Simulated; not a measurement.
Effect of the nuclear size on the bohrium ion Bh+, [Rn] 5f14 6d4 7s2. Method: Dirac Kohn-Sham, PBE, spin-unpolarised, spherical densities, finite nucleus; open shells fill j = l - 1/2 first; Fermi nuclear charge, rms radius 5.97 fm; computed with a radial shooting solver on a logarithmic mesh with Libxc functionals. The rms radius is varied about that value; shifts are against it.

rms radius (fm)  total energy shift (eV)  density at nucleus (e/bohr^3)  1s1/2 shift (meV)  2s1/2 shift (meV)  6s1/2 shift (meV)  6p1/2 shift (meV)  7s1/2 shift (meV)  6d3/2 shift (meV)  7p1/2 (empty) shift (meV)
5.0534                              -466                      2.575e+07            -170000             -34100               -143              -9.80              -14.6               8.00                       1.64
5.7344                              -122                      2.321e+07             -44700              -8950              -37.4              -2.59              -3.82               2.10                      0.428
5.9733                                 0                      2.244e+07              0.000              0.000              0.000              0.000              0.000              0.000                      0.000
6.5467                               297                      2.081e+07             109000              21700               90.8               6.33               9.27              -5.10                      -1.04
7.2576                               673                      1.911e+07             246000              49100                205               14.4               20.9              -11.5                      -2.33

Slopes of the eigenvalues against <r^2> in GHz/fm^2, as finite differences over the two radii next to the reference (eigenvalue slopes, not the field-shift constants of lines): 1s1/2 3720000, 2s1/2 744000, 6s1/2 3110, 6p1/2 216, 7s1/2 317, 6d3/2 -175, 7p1/2 (empty) -35.5.

Run times: 5 timed runs behind this took 0.24 to 0.25 s of wall time each (median 0.25 s), on one thread (processor not recorded).
